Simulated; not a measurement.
Ionisation ladder of hassium, from Hs I to Hs XII. Each ion is in the ground configuration listed by NIST, and IE = E(next ion) - E(this ion). Calculated with a radial shooting solver on a logarithmic mesh with Libxc functionals: Dirac Kohn-Sham, PBE, spin-unpolarised, spherical densities, finite nucleus; open shells are shared between the two j in proportion to 2j + 1; Fermi nuclear charge, rms radius 5.97 fm (estimated from 0.836 A^(1/3) + 0.57 fm).

species,configuration,E (hartree),"IE, Delta-SCF (eV)",<r> HOMO (bohr),"IE, NIST (eV)",kind,error (eV)
Hs I,[Rn] 5f14 6d6 7s2,-42861.2343,9.593,2.18,7.6,semi-emp.,+1.993
Hs II,[Rn] 5f14 6d5 7s2,-42860.8817,19.691,2.02,18.2,semi-emp.,+1.491
Hs III,[Rn] 5f14 6d5 7s1,-42860.1581,28.436,1.94,29.3,semi-emp.,-0.864
Hs IV,[Rn] 5f14 6d4 7s1,-42859.1131,37.874,1.85,37.7,semi-emp.,+0.174
Hs V,[Rn] 5f14 6d4,-42857.7212,50.286,1.80,51.2,semi-emp.,-0.914
Hs VI,[Rn] 5f14 6d3,-42855.8733,62.983,1.73,64.0,semi-emp.,-1.017
Hs VII,[Rn] 5f14 6d2,-42853.5587,76.279,1.68,78.1,semi-emp.,-1.821
Hs VIII,[Rn] 5f14 6d1,-42850.7555,90.108,1.63,91.7,semi-emp.,-1.592
Hs IX,[Rn] 5f14,-42847.4441,158.98,1.28,160,theory,-0.9
Hs X,[Rn] 5f13,-42841.6016,183.64,1.25,174,theory,+9.7
Hs XI,[Rn] 5f12,-42834.8531,209.11,1.22,206,theory,+3.0
Hs XII,[Rn] 5f11,-42827.1686,235.35,1.20,227,theory,+8.4

Reference values: NIST Atomic Spectra Database (exp. = measured, semi-emp. = semi-empirical, theory = theoretical value adopted there). The ionisation energy per charge of the ion left behind rises most, in proportion, at Hs IX ([Rn] 5f14), from 11.263 to 17.665 eV. Against the entries that are not theoretical the mean signed error is +3.1 % and the largest +26.2 %. Spin polarisation and multiplet splitting are left out, so open shells lie too high by an amount that depends on their filling. Sharing an open shell by 2j + 1 raises it above the true ground level by a part of the spin-orbit splitting, which enters the differences from NIST.

Beside tabulated values, note that spin-unpolarised runs miss the spin-polarisation part of the exchange energy of open shells.

Cost: 13 timed runs behind this took 0.13 to 2.5 s of wall time each (median 0.15 s), on one thread (processor not recorded).
